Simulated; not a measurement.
Reactions of AlBH6OSi (`[AlH2][BH]O[SiH3]`).

Program: an electronic-structure code. Geometries: PBE0-D4/def2-TZVP. ΔE: electronic, gas phase. CCSD(T)/CBS adds triple-zeta CCSD(T) − MP2 to the extrapolated MP2 energy (def2 sets, frozen cores). This one scheme is used for every species, atoms too. Functionals use def2-TZVPP. No spin–orbit coupling; open shells (•) take unrestricted orbitals. Spin–orbit coupling would lower the free atoms: a little for Al, B, O, Si. For Se outer-core shells are correlated without core-valence functions, so the limit isn't a true one: a few kJ/mol of doubt a bond, and 10 to 20 or more in all where bonds break to atoms. Scalar relativity is left out up to krypton. One conformer a species, not always the lowest.

```
                                                                 reaction  B2PLYP (kcal/mol)  PBE0-D4 (kcal/mol)
                    `[AlH2][BH]O[SiH3]` + H–F → `F[BH][AlH2]` + `O[SiH3]`               -1.5                -0.3
   `[AlH2][BH]O[SiH3]` + `[OH][AlH2]` → `[AlH2][O][SiH3]` + `O[BH][AlH2]`               -6.7                -6.6
                   `[AlH2][BH]O[SiH3]` + `OCF` → `FCOBO[SiH3]` + `[AlH3]`              -42.9               -40.1
                  `[AlH2][BH]O[SiH3]` + CH₃SH → `C[S][AlH2]` + `BO[SiH3]`              -37.9               -36.3
          `[AlH2][BH]O[SiH3]` + `OC(S)S` → `OC(S)S[SiH3]` + `O[BH][AlH2]`                6.2                 2.6
              `[AlH2][BH]O[SiH3]` + `C[SeH]` → `C[Se][AlH2]` + `BO[SiH3]`              -39.8               -38.5
`[AlH2][BH]O[SiH3]` + `N[SiH](N)Cl` → `N[SiH](Cl)N[SiH3]` + `O[BH][AlH2]`                7.5                 5.4
           `[AlH2][BH]O[SiH3]` + `C[SeH]` → `C[Se][BH][AlH2]` + `O[SiH3]`                5.0                 2.2
                       `[AlH2][BH]O[SiH3]` + NH₃ → `NBO[SiH3]` + `[AlH3]`              -40.4               -38.4
                         `[AlH2][BH]O[SiH3]` → Al• + B• + 6 H• + O• + Si•              747.8               745.2
```

Task: Give the CCSD(T)/CBS values in the same order. (Best estimate.)

Result: The calculation gave: 0.5, -6.3, -41.8, -37.7, 5.1, -40.0, 6.5, 2.7, -38.6, 756.3 kcal/mol.

Largest T1 diagnostic: 0.018, for Al•.

Wall-clock times of runs on species here (2 to 12 atoms): PBE0-D4/def2-TZVPP single point (22 runs), 0.15 to 5.5 s each on 2 to 4 threads; CCSD(T)/def2-TZVPP single point (22 runs), 0.25 s to 5.8 min each on 2 to 4 threads, plus one NVIDIA H100 GPU for 3 of the runs; PBE0-D4/def2-TZVP relaxation (22 runs), 0.76 to 90 s each on 2 to 4 threads; PBE0-D4/def2-TZVP vibrational analysis (19 runs), 1.2 s to 2.4 min each on 2 to 4 threads. They ran on various AMD EPYC, Arm Neoverse and Intel Xeon processors (where recorded). Some hosts and some GPUs were shared, and the program was a development build.
